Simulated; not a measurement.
`BC[SiH2]BO` + BH₃ → `B[SiH2]BO` + `BC`  (formal exchange of groups at the Si–C bond)

Program: an electronic-structure code. Geometries: PBE0-D4/def2-TZVP. ΔE: electronic, gas phase. CCSD(T)/CBS is the MP2 limit (def2-TZVPP, def2-QZVPP) plus CCSD(T) − MP2 in def2-TZVPP, frozen cores. This one scheme is used for every species. Functionals use def2-TZVPP. Each species was taken in one conformer, which may not be the lowest.

`BC[SiH2]BO`:

```xyz
13

B     0.871    1.321   -1.474
C     0.363    1.342   -0.034
Si   -0.800   -0.160   -0.280
B    -0.519   -1.600    1.117
O     0.537   -1.475    1.948
H     1.835    0.673   -1.772
H     0.267    1.886   -2.343
H    -0.273    2.177    0.260
H     1.068    1.070    0.752
H    -2.215    0.298   -0.349
H    -0.513   -0.777   -1.618
H    -1.247   -2.555    1.217
H     0.628   -2.199    2.575
```

BH₃:

```xyz
4

B     0.000    0.000    0.000
H     0.819    0.854   -0.157
H     0.332   -1.085    0.369
H    -1.151    0.232   -0.212
```

`B[SiH2]BO`:

Cartesian coordinates in Å:
```
B 0.289 -1.456 1.157
Si 0.745 0.316 0.363
B -0.443 0.456 -1.297
O -1.529 1.254 -1.347
H -0.574 -1.564 1.978
H 0.807 -2.459 0.761
H 0.438 1.460 1.277
H 2.172 0.413 -0.060
H -0.222 -0.183 -2.288
H -1.683 1.763 -0.545
```

`BC`:

Cartesian coordinates in Å:
```
B -0.611 0.489 0.401
C 0.479 -0.311 -0.354
H -0.336 1.142 1.368
H -1.763 0.418 0.077
H 1.491 0.087 -0.269
H 0.493 -1.282 0.172
H 0.247 -0.542 -1.396
```

```tsv
level	ΔE (kcal/mol)
PBE-D4	3.4
PBE0-D4	4.5
PBE	2.5
r2SCAN	4.1
PBE0	3.7
MP2/def2-TZVPP	8.2
SCS-MP2/def2-TZVPP	7.4
MP2/def2-QZVPP	8.3
```

What does CCSD(T)/CBS give? (Best estimate.)

Computed: +6.1 kcal/mol. The listed levels differ from it by -2.7, -1.6, -3.6, -2.0, -2.4, 2.1, 1.3, 2.2 kcal/mol.

Largest T1 diagnostic among the species: 0.016.

From PBE to PBE0 (25 % exact exchange), in def2-TZVPP and without D4, ΔE moves by +1.2 kcal/mol. In def2-TZVPP, CCSD(T) changes the Hartree–Fock value by +1.6 kcal/mol (the triples alone add +0.4 kcal/mol) and MP2 changes it by +3.8 kcal/mol. The D4 term adds +1.5 kcal/mol with B3LYP and +0.8 kcal/mol with PBE0; it sums over pairs of atoms, weighted by their polarisabilities, and B3LYP, whose exchange is more repulsive, gets the larger term.

B3LYP here is the variant with VWN-RPA as its local correlation; programs differ in this.

CCSD(T)/CBS has its own doubt, a few kJ/mol and more with outer-core shells, so smaller differences from it don't rank the levels.

Wall times of runs on species here (4 to 13 atoms): PBE0-D4/def2-TZVPP single point (4 runs), 0.45 to 3.1 s each on 2 to 4 threads; PBE-D4/def2-TZVPP single point (4 runs), 0.65 to 2.7 s each on 2 to 4 threads; CCSD(T)/def2-QZVPP single point (2 runs), 4.6 to 6.5 s each on 2 threads, plus one NVIDIA H100 GPU for one of the runs; PBE0-D4/def2-TZVP relaxation (4 runs), 2 to 47 s each on 2 to 4 threads; CCSD(T)/def2-TZVPP single point (4 runs), 0.85 s to 3.1 min each on 2 to 4 threads; PBE0-D4/def2-TZVP vibrational analysis (3 runs), 3.5 to 89 s each on 2 threads. They ran on Arm Neoverse V2 or Intel Xeon Platinum 8488C (where recorded). Some hosts and some GPUs were shared, so the times are rough. The program was a development build.
